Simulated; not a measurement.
Ionisation ladder of bismuth, from Bi to Bi11+. Each ion is in the ground configuration listed by NIST, and IE = E(next ion) - E(this ion). All-electron calculation, scalar-relativistic Kohn-Sham, PBE, spin-polarised, spherical densities, finite nucleus; open shells are filled with parallel spins first (spin-orbit coupling, left out, can overturn this in heavy ions); Fermi nuclear charge, rms radius 5.5211 fm. Program: a radial shooting solver on a logarithmic mesh with Libxc functionals.

| species | configuration | E (hartree) | IE, Delta-SCF (eV) | <r> HOMO (bohr) | IE, NIST (eV) | kind | error (eV) |
|---|---|---|---|---|---|---|---|
| Bi | [Hg] 6p3 | -21524.3191 | 8.533 | 3.02 | 7.286 | exp. | +1.248 |
| Bi+ | [Hg] 6p2 | -21524.0055 | 15.762 | 2.78 | 16.703 | exp. | -0.941 |
| Bi2+ | [Hg] 6p1 | -21523.4262 | 23.560 | 2.62 | 25.571 | exp. | -2.010 |
| Bi3+ | [Hg] | -21522.5604 | 45.121 | 2.01 | 45.4 | exp. | -0.249 |
| Bi4+ | [Xe] 4f14 5d10 6s1 | -21520.9022 | 56.786 | 1.95 | 54.86 | exp. | +1.930 |
| Bi5+ | [Xe] 4f14 5d10 | -21518.8154 | 89.158 | 1.19 | 88 | semi-emp. | +0.758 |
| Bi6+ | [Xe] 4f14 5d9 | -21515.5389 | 106.63 | 1.16 | 103 | theory | +3.6 |
| Bi7+ | [Xe] 4f14 5d8 | -21511.6205 | 124.69 | 1.14 | 122 | theory | +2.7 |
| Bi8+ | [Xe] 4f14 5d7 | -21507.0383 | 143.27 | 1.11 | 143 | theory | +0.3 |
| Bi9+ | [Xe] 4f14 5d6 | -21501.7733 | 162.30 | 1.09 | 161 | theory | +1.2 |
| Bi10+ | [Xe] 4f14 5d5 | -21495.8091 | 187.76 | 1.07 | 183 | theory | +4.8 |
| Bi11+ | [Xe] 4f14 5d4 | -21488.9091 | 208.40 | 1.05 | 208 | theory | +0.4 |

Reference values: NIST Atomic Spectra Database (exp. = measured, semi-emp. = semi-empirical, theory = theoretical value adopted there). Errors are taken from the NIST values before rounding. The ionisation energy per charge of the ion left behind rises most, in proportion, at Bi3+ ([Hg]), from 7.853 to 11.280 eV. Against the entries that are not theoretical the mean signed error is +1.2 % and the largest +17.1 %. Open shells are spherical and high-spin; term and fine-structure splittings are not resolved. Spin-orbit splitting is averaged out at the scalar-relativistic level.

Time and hardware: 13 timed runs behind this took 0.28 to 4.1 s of wall time each (median 0.3 s), on one thread (processor not recorded).
